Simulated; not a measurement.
Results at the PBE0-D4/def2-TZVP geometry: HOMO–LUMO gap (PBE0/def2-TZVPP) 8.12 eV; LUMO energy (ωB97M-V/def2-TZVPP) 2.26 eV; HOMO energy (PBE0/def2-TZVPP) -7.63 eV.

Each molecule was computed in one conformer, which needn't be the lowest.

Problem. Which molecule gave them?
A. `O[SiH2]OCS`
B. `CC[SiH2]SC`
C. `CC(F)C=N`
D. `CO[SiH](O)S`

Solution. D. The others give `CC(F)C=N`: 7.44, 1.89, -7.75; `O[SiH2]OCS`: 7.65, 1.86, -7.59; `CC[SiH2]SC`: 7.25, 2.14, -6.77.

Wall-clock times of runs on species here: PBE0-D4/def2-TZVP relaxation (4 runs), 16 s to 2.1 min each. They ran on 2 to 4 threads of various AMD EPYC and Arm Neoverse processors, plus one NVIDIA H100 GPU for one of the runs. Shared hosts and GPUs; development build.
